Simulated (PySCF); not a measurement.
## Predicted spectroscopic data

[PySCF: PBE0/pcSseg-1 with gauge-including orbitals; coordinates at the GFN2-xTB level; non-relativistic; a single conformation; one averaged value for each set of equivalent atoms; in vacuum]

References, each an isolated molecule treated in the same way: 1H (σref 31.72), 13C (σref 186.93) vs TMS. Splittings of carbon signals by F and P are missing where no couplings were computed. Where no couplings were computed, multiplicities follow the n + 1 count of equivalent neighbours, and m marks all less simple cases (inequivalent or close neighbours, rings, F or P nearby). Shifts are as computed. Against solution values, carbons near 30 ppm lie about +3 ppm off and those near 130 ppm about +5 ppm; carbons on Cl a further +6 ppm. Of 1309 compounds with measured shifts, 239 miss one by over three times the rms of a fit or turn the order of signals round; such compounds aren't used in these exercises. Carbons bonded to Cl come out too deshielded.

Compound 1 (C₇H₈ClFSi). 1H NMR (400 MHz, computed): δ 7.14 (m, 1H), 6.66 (m, 1H), 5.53 (m, 1H), 4.64 (m, 2H), 2.09 (d, 3H). 13C{1H} NMR (computed): δ 182.4 (C), 160.6 (C), 146.4 (CH), 137.1 (C), 127.4 (CH), 114.3 (CH), 24.7 (CH3). Structure: `C(=C\C)/C1=C(F)[SiH2]C=C1Cl`.

Compound 2 (C₇H₈ClFSi). 1H NMR (400 MHz, computed): δ 6.22 (br s, 1H), 6.19 (m, 1H), 5.62 (br s, 1H), 5.31 (m, 1H), 4.82 (m, 1H), 2.12 (s, 3H). 13C{1H} NMR (computed): δ 174.9 (C), 152.7 (C), 141.9 (C), 136.7 (CH2), 134.6 (CH), 104.4 (CH), 29.3 (CH3). Structure: `CC(=C)[Si@@H]1C=C(F)C(Cl)=C1`.

Timing: of two timed runs behind this (PBE0/pcSseg-1 NMR shielding; inputs of 18 atoms), the shorter took 1.7 min of wall time and the longer 2 min, on one thread of Arm Neoverse N1. The hosts were shared with other jobs.
